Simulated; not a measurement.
Reactions of `[GeH3][SiH2][SiH2][SiH2][GeH3]`.

Program: an electronic-structure code. Geometries: PBE0-D4/def2-TZVP. ΔE: electronic, gas phase. CBS: MP2 limit from def2 TZ/QZ plus the TZ coupled-cluster correction, frozen cores. Functionals use def2-TZVPP. B3LYP here is the variant with VWN-RPA as its local correlation; programs differ in this. For Ge outer-core shells are correlated without core-valence functions, which leaves a few kJ/mol of doubt a bond. Scalar relativity is left out up to krypton. Each species was taken in one conformer, which may not be the lowest.

```json
{"reaction": "`[GeH3][SiH2][SiH2][SiH2][GeH3]` + `N[CH2][GeH2][SiH3]` → `[SiH3][GeH2][SiH2][SiH2][GeH3]` + `NC[SiH2][GeH3]`", "ωB97X-V (kJ/mol)": "-20", "r2SCAN-D4 (kJ/mol)": "-21", "CCSD/CBS(def2) (kJ/mol)": "-22", "B3LYP-D4 (kJ/mol)": "-22"}
{"reaction": "`[GeH3][SiH2][SiH2][SiH2][GeH3]` + `[SiH3][SiH2]Cl` → `[SiH3][SiH2][SiH2][GeH3]` + `Cl[SiH2][SiH2][GeH3]`", "ωB97X-V (kJ/mol)": "1", "r2SCAN-D4 (kJ/mol)": "1", "CCSD/CBS(def2) (kJ/mol)": "1", "B3LYP-D4 (kJ/mol)": "2"}
{"reaction": "`[GeH3][SiH2][SiH2][SiH2][GeH3]` + `[NH2][GeH3]` → `[GeH3][NH][GeH3]` + `[SiH3][SiH2][SiH2][GeH3]`", "ωB97X-V (kJ/mol)": "18", "r2SCAN-D4 (kJ/mol)": "26", "CCSD/CBS(def2) (kJ/mol)": "17", "B3LYP-D4 (kJ/mol)": "22"}
{"reaction": "`[GeH3][SiH2][SiH2][SiH2][GeH3]` + `F[SiH2][AlH2]` → `[SiH3][SiH2][SiH2][GeH3]` + `F[SiH2][AlH][GeH3]`", "ωB97X-V (kJ/mol)": "-6", "r2SCAN-D4 (kJ/mol)": "-9", "CCSD/CBS(def2) (kJ/mol)": "-8", "B3LYP-D4 (kJ/mol)": "-7"}
{"reaction": "`[GeH3][SiH2][SiH2][SiH2][GeH3]` + `CNC` → `C[N](C)[GeH3]` + `[SiH3][SiH2][SiH2][GeH3]`", "ωB97X-V (kJ/mol)": "27", "r2SCAN-D4 (kJ/mol)": "33", "CCSD/CBS(def2) (kJ/mol)": "27", "B3LYP-D4 (kJ/mol)": "30"}
{"reaction": "`[GeH3][SiH2][SiH2][SiH2][GeH3]` + `[OH][GeH3]` → `[GeH3][SiH2][GeH3]` + `O[SiH2][SiH2][GeH3]`", "ωB97X-V (kJ/mol)": "-62", "r2SCAN-D4 (kJ/mol)": "-64", "CCSD/CBS(def2) (kJ/mol)": "-69", "B3LYP-D4 (kJ/mol)": "-64"}
{"reaction": "`[GeH3][SiH2][SiH2][SiH2][GeH3]` + `N=CBO` → `OB/C=[N]/[GeH3]` + `[SiH3][SiH2][SiH2][GeH3]`", "ωB97X-V (kJ/mol)": "40", "r2SCAN-D4 (kJ/mol)": "44", "CCSD/CBS(def2) (kJ/mol)": "40", "B3LYP-D4 (kJ/mol)": "39"}
{"reaction": "`[GeH3][SiH2][SiH2][SiH2][GeH3]` + `[OH][GeH3]` → `[GeH3][O][GeH3]` + `[SiH3][SiH2][SiH2][GeH3]`", "ωB97X-V (kJ/mol)": "-8", "r2SCAN-D4 (kJ/mol)": "-1", "CCSD/CBS(def2) (kJ/mol)": "-6", "B3LYP-D4 (kJ/mol)": "-5"}
{"reaction": "`[GeH3][SiH2][SiH2][SiH2][GeH3]` + `[GeH3][SiH2][GeH3]` → `[GeH3][SiH2][GeH2][SiH2][GeH3]` + `[SiH3][SiH2][GeH3]`", "ωB97X-V (kJ/mol)": "-12", "r2SCAN-D4 (kJ/mol)": "-12", "CCSD/CBS(def2) (kJ/mol)": "-16", "B3LYP-D4 (kJ/mol)": "-14"}
{"reaction": "`[GeH3][SiH2][SiH2][SiH2][GeH3]` + `[SiH3][GeH2][SiH2][GeH2][GeH3]` → `[GeH3][SiH2][GeH2][SiH2][GeH2][GeH3]` + `[SiH3][SiH2][SiH2][GeH3]`", "ωB97X-V (kJ/mol)": "0", "r2SCAN-D4 (kJ/mol)": "0", "CCSD/CBS(def2) (kJ/mol)": "0", "B3LYP-D4 (kJ/mol)": "0"}
```

**Question.** Give the CCSD(T)/CBS values in the same order. (Estimate.)

**Answer.** The program gave: -22, 2, 19, -7, 28, -65, 42, -4, -15, 0 kJ/mol.

Largest T1 diagnostic: 0.014, for `N=CBO`.

Wall-clock times of runs on species here (6 to 20 atoms): PBE0-D4/def2-TZVPP single point (23 runs), 0.4 to 6.5 s each on 2 to 8 threads, plus one NVIDIA H100 GPU for 5 of the runs; r2SCAN-D4/def2-TZVPP single point (23 runs), 0.75 to 8 s each on 2 to 8 threads, plus one NVIDIA H100 GPU for 5 of the runs; B3LYP-D4/def2-TZVPP single point (23 runs), 0.55 to 9.5 s each on 2 to 8 threads, plus one NVIDIA H100 GPU for 5 of the runs; PBE0-D4/def2-TZVP relaxation (23 runs), 2.2 to 91 s each on 2 to 8 threads, plus one NVIDIA H100 GPU for 5 of the runs; PBE0-D4/def2-TZVP vibrational analysis (12 runs), 11 s to 3.4 min each on 2 to 8 threads; CCSD(T)/def2-TZVPP single point (23 runs), 2.5 s to 5 min each on 2 to 8 threads, plus one NVIDIA H100 GPU for 5 of the runs. They ran on various Arm Neoverse and Intel Xeon processors (where recorded). Some hosts and some GPUs were shared with other jobs. The program was a development build.
